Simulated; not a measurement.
Sr XVIII, 21 electrons, occupied as [Ar] 3d2.5 4d0.5 (fractional occupations, a model configuration).

Calculated with a radial shooting solver on a logarithmic mesh with Libxc functionals: scalar-relativistic Kohn-Sham, PBEsol, spin-unpolarised, spherical densities, finite nucleus; Fermi nuclear charge, rms radius 4.224 fm.

Energy parts (Ry):
| part | energy |
|---|---|
| total | -6043.32525 |
| kinetic | 6206.26261 |
| electron-nucleus | -13642.48878 |
| Hartree | 1559.48403 |
| exchange-correlation | -166.58310 |

Orbitals (lengths in bohr, moments of r in powers of bohr; r(max) is where P^2 peaks; r(90%) holds 90 % of the orbital's charge):
orbital,occ.,eigenvalue (Ry),<1/r>,r(90%),r(max),<r^2>
1s,2,-1214.619,38.97,0.0701,0.02555,0.002069
2s,2,-202.4285,8.736,0.265,0.1450,0.03473
2p,6,-184.9646,8.522,0.244,0.1159,0.02734
3s,2,-61.90470,3.209,0.661,0.4161,0.2333
3p,6,-56.22350,3.091,0.666,0.4055,0.2305
3d,2.5,-47.56581,2.922,0.638,0.3373,0.1977
4s,0,-28.43156,1.534,1.31,0.9092,0.9698
4p,0,-26.31772,1.474,1.35,0.9286,1.019
4d,0.5,-23.18044,1.383,1.40,0.9333,1.057

The highest occupied level is 4d at -315.39 eV. The configuration is held as typed, so some empty levels lie below it. Summed over all electrons, <r^2> = 3.110 bohr^2, which gives a Langevin (diamagnetic) susceptibility term of -2.46 x 10^-6 cm^3/mol.

Cost: the calculation behind this took 0.07 s of wall time on one thread (processor not recorded).
